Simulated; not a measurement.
Values are calculated unless marked as measured or tabulated.
Question: No+, configuration [Rn] 5f13 7s2 (not the ground configuration). Code: a radial shooting solver on a logarithmic mesh with Libxc functionals. Model: scalar-relativistic Kohn-Sham, r2SCAN, spin-polarised, spherical densities, finite nucleus; open shells are filled with parallel spins first (spin-orbit coupling, left out, can overturn this in heavy ions); meta-GGA in the generalised Kohn-Sham scheme; Fermi nuclear charge, rms radius 5.9 fm (estimated from 0.836 A^(1/3) + 0.57 fm). Some entries of the table are withheld. Estimate them.

| orbital | occ. | eigenvalue (eV) | <r^2> (bohr^2) |
|---|---|---|---|
| 1s down | 1 | -150109.6 | 0.0001927 |
| 1s up | 1 | -150109.6 | 0.0001927 |
| 2s up | 1 | -29297.47 | 0.002837 |
| 2s down | 1 | -29297.47 | 0.002837 |
| 2p up | 3 | -23321.34 | 0.002707 |
| 2p down | 3 | -23321.33 | 0.002707 |
| 3s up | 1 | -7657.502 | 0.01822 |
| 3s down | 1 | -7657.269 | 0.01822 |
| 3p up | 3 | -6032.107 | 0.02051 |
| 3p down | 3 | -6031.855 | 0.02051 |
| 3d up | 5 | -4839.291 | 0.01728 |
| 3d down | 5 | -4839.097 | 0.01728 |
| 4s up | 1 | -2079.756 | 0.08232 |
| 4s down | 1 | -2079.651 | 0.08233 |
| 4p up | 3 | -1549.942 | 0.09914 |
| 4p down | 3 | -1549.883 | 0.09915 |
| 4d up | 5 | -1093.031 | 0.1072 |
| 4d down | 5 | -1092.951 | 0.1072 |
| 4f up | 7 | -637.7254 | 0.1006 |
| 4f down | 7 | -637.5376 | 0.1006 |
| 5s up | 1 | -492.4304 | 0.3350 |
| 5s down | 1 | -491.8395 | 0.3347 |
| 5p up | 3 | -322.7179 | 0.4341 |
| 5p down | 3 | -321.9122 | 0.4337 |
| 5d up | 5 | -164.4158 | 0.5810 |
| 5d down | 5 | -163.4893 | 0.5808 |
| 6s up | 1 | -78.3397 | (1) |
| 6s down | 1 | -77.6840 | (2) |
| 6p up | 3 | -38.4297 | 2.598 |
| 6p down | 3 | -38.0348 | 2.617 |
| 5f up | 7 | (3) | (4) |
| 5f down | 6 | (5) | (6) |
| 7s up | 1 | -11.4160 | 11.77 |
| 7s down | 1 | -11.3602 | 11.86 |

Answer: 
(1) 6s up <r^2> (bohr^2): 1.602
(2) 6s down <r^2> (bohr^2): 1.609
(3) 5f up eigenvalue (eV): -19.8760
(4) 5f up <r^2> (bohr^2): 1.238
(5) 5f down eigenvalue (eV): -19.0398
(6) 5f down <r^2> (bohr^2): 1.256

The calculation behind this took 0.46 s of wall time on one thread (processor not recorded).
